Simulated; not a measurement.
Values are calculated unless marked as measured or tabulated.
Isoelectronic series with 51 electrons, all held in the configuration [Kr] 4d10 4f5, which need not be the ground one along the series. Level of theory: scalar-relativistic Kohn-Sham, r2SCAN, spin-unpolarised, spherical densities, finite nucleus; meta-GGA in the generalised Kohn-Sham scheme; Fermi nuclear charge, rms radius of each element as measured or else 0.836 A^(1/3) + 0.57 fm (a radial shooting solver on a logarithmic mesh with Libxc functionals). Total energies (hartree) and mean radii <r> (bohr):

ion    E (hartree)      4f      4d      4p      4s
Md50+  -33953.4956  0.2651  0.2860  0.2837  0.2642
Sg55+  -38330.7871  0.2460  0.2665  0.2643  0.2436
Rg60+  -43113.1381  0.2295  0.2494  0.2470  0.2249
Lv65+  -48353.5012  0.2151  0.2342  0.2316  0.2077

Run times: 4 timed runs behind this took 0.11 to 0.12 s of wall time each, on one thread (processor not recorded).
